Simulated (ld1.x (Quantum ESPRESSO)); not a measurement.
**lutetium (Lu): RRKJ pseudisation with PBE, scalar-relativistic reference atom.**

```
Element                 : lutetium
Generator               : ld1.x (Quantum ESPRESSO) 7.5
Type                    : norm-conserving RRKJ (Kleinman–Bylander form)
Functional              : PBE
Relativity              : scalar-relativistic
Frozen core             : [Kr] 4d10
Valence charge          : 25
Reference configuration : 4f14 5s2 5p6 5d1 6s2 6p0
Partial waves           : 5p (bound): rc 1.75 bohr; 5d (bound): rc 1.90 bohr; 4f (bound): rc 0.65 bohr; 5s (bound): rc 1.15 bohr
Local potential         : the s channel
Core correction         : none
rho0                    : 0.001
```

Occupied shells without a wave of their own: 6s. They enter only through the test configuration that unscreens the potential.

All-electron outer shells of the reference configuration (PBE, scalar-relativistic, ld1.x):

| shell | level (eV) | outermost node (bohr) | outermost maximum (bohr) |
| --- | --- | --- | --- |
| 4p | -358.18 | 0.25 | 0.47 |
| 4d | -191.92 | 0.23 | 0.48 |
| 5s | -61.06 | 0.57 | 1.04 |
| 5p | -31.66 | 0.61 | 1.19 |
| 4f | -9.62 | – | 0.47 |
| 6s | -4.66 | 1.41 | 3.08 |
| 5d | -1.75 | 0.68 | 1.84 |
| 6p | -1.34 | 1.73 | 4.26 |

Problem. Tests: 4f14 5s2 5p6 5d1 6s1 6p0; 4f14 5s2 5p6 5d1 6s0 6p0; 4f14 5s2 5p6 5d0 6s0 6p0; 4f13 5s2 5p6 5d2 6s1 6p0; 4f14 5s2 5p6 5d1.5 6s1.5 6p0; 4f14 5s2 5p6 5d1 6s1.5 6p0; 4f13 5s2 5p6 5d0 6s0 6p0. Which has the largest error in its energy relative to the reference configuration, and how large is it?

Solution. 4f13 5s2 5p6 5d0 6s0 6p0, with -425 meV (all-electron minus pseudo) on +87.32 eV.

A Bessel basis up to 400 Ry misses an occupied level by 0.06 Ry, so cutoffs and ghosts were not judged.

Run time: the calculation behind this took 2.1 s on one thread (processor not recorded).
